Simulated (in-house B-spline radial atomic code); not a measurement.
## RPA and G0W0 on BLYP: Bk4+

Configuration [Rn] 5f7, highest spin, mean-field start BLYP. Computed with a B-spline radial code for spherical atoms: all electrons, scalar-relativistic (spin-free one-electron X2C), finite nucleus, each spin shell either full or empty, empty states to l = 9 with an (l + 1/2)⁻⁴ tail; G0W0 by contour deformation at full frequency.

Without the two-electron picture change, the correlation of inner shells comes somewhat too large for so heavy an element.

Command:
```bash
python run_gw.py task.json out
```
Settings (radii: box in bohr, nucleus in fm):
```
Z                        97
electrons                93
configuration            [Rn] 5f7
hamiltonian              x2c
method                   b88,lyp
lmax                     9
rms_radius               5.81532
spin_polarised           True
box_radius               11.96
intervals                67
```

Run time, properties included: 17 s on 1 thread of Arm Neoverse N1, with other jobs on the host.

Energies (hartree):

| term | value |
| --- | --- |
| mean-field total | -32087.45550 |
| Hartree-Fock functional on these orbitals | -32076.42123 |
| direct second order | -9.9894 |
| second-order exchange | 2.4654 |
| SOSEX correction | 2.3164 |

**Question.** What is the RPA correlation energy, and what remains with SOSEX?

**Answer.** RPA gives -8.7769 hartree (-2.57 eV per electron); RPA + SOSEX gives -6.4604, and the second-order doubles -7.524 hartree (no singles). SOSEX takes back 26 % of the RPA value.

Quasi-particle levels (eV):

```
  level  occupied  mean field  Σx - vxc     Σc  QP weight    G0W0
  5f up       yes      -48.79     -9.60      ?          ?       ?
6p down       yes      -62.80     -6.10  -1.11      0.932  -70.02
5f down        no      -44.51     13.89  -6.85      0.915  -37.47
```

G0W0 = mean field + (Σx - vxc) + Σc, with Σc (partial-wave tail included) taken at the quasi-particle energy. Only the outer levels were computed. Levels of low weight are left out.

**Question.** Where does G0W0 put 5f up?

**Answer.** At -57.44 eV, with Σc = 0.96 eV and a quasi-particle weight of 0.912. The tabulated removal energy is 56 ± 1.9 eV (NIST, tabulated theory); the calculation leaves out spin-orbit coupling, Breit and QED terms, and what these don't explain is the method's own error.
